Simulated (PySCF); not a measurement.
## 3-bromopyridine 1-oxide ([O-][n+]1cccc(Br)c1, C5H4BrNO)

Geometry:
```json
{"atom": "O1", "x (Å)": "-1.905", "y (Å)": "2.312", "z (Å)": "-0.078"}
{"atom": "N2", "x (Å)": "-1.397", "y (Å)": "1.174", "z (Å)": "-0.024"}
{"atom": "C3", "x (Å)": "-2.181", "y (Å)": "0.051", "z (Å)": "0.038"}
{"atom": "C4", "x (Å)": "-1.624", "y (Å)": "-1.211", "z (Å)": "0.097"}
{"atom": "C5", "x (Å)": "-0.242", "y (Å)": "-1.392", "z (Å)": "0.096"}
{"atom": "C6", "x (Å)": "0.540", "y (Å)": "-0.240", "z (Å)": "0.032"}
{"atom": "Br7", "x (Å)": "2.416", "y (Å)": "-0.364", "z (Å)": "0.024"}
{"atom": "C8", "x (Å)": "-0.034", "y (Å)": "1.018", "z (Å)": "-0.026"}
{"atom": "H9", "x (Å)": "-3.249", "y (Å)": "0.266", "z (Å)": "0.036"}
{"atom": "H10", "x (Å)": "-2.295", "y (Å)": "-2.070", "z (Å)": "0.145"}
{"atom": "H11", "x (Å)": "0.211", "y (Å)": "-2.382", "z (Å)": "0.142"}
{"atom": "H12", "x (Å)": "0.521", "y (Å)": "1.952", "z (Å)": "-0.078"}
```

Computed with TDDFT CAM-B3LYP/aug-cc-pVDZ excited states, vertical, gas phase in PySCF 2.14.0. Geometry: PBE0-D3(BJ)/def2-SVP.

The calculation is non-relativistic, which matters for the atoms heavier than Zn.

Question: Give the one- and two-photon strengths of the lowest singlets.

Answer: δ for parallel linear polarisation; σ at the peak of a Lorentzian of half width 0.1 eV, single beam; Ω is circular over linear.
```tsv
state	E (eV)	f	photon λ (nm)	δ (au)	σ (GM)	Ω	main
S1	4.38	0.022	566	22.7	0.16	1.47	HOMO→LUMO+1 0.83, HOMO−1→LUMO 0.12
S2	4.43	0.000	560	0.21	0.00	1.50	HOMO−2→LUMO 0.96
S3	4.78	0.197	519	19.2	0.16	0.16	HOMO→LUMO 0.90
S4	5.53	0.000	448	0.45	0.01	1.50	HOMO→LUMO+2 0.59, HOMO→LUMO+3 0.17
S5	5.67	0.000	437	0.11	0.00	1.50	HOMO−2→LUMO+1 0.99
S6	5.75	0.236	431	21.8	0.26	0.96	HOMO−1→LUMO 0.82, HOMO→LUMO+1 0.13
```

Among these, the strongest one-photon state is S6, the strongest two-photon state S6, with a dipole change of 2.4 D (relaxed, norm of the difference vector).

The PySCF run behind this (12 atoms in its input) took 73 s (wall time) on one thread of Arm Neoverse V1. The host was shared with other jobs, which can slow a run.
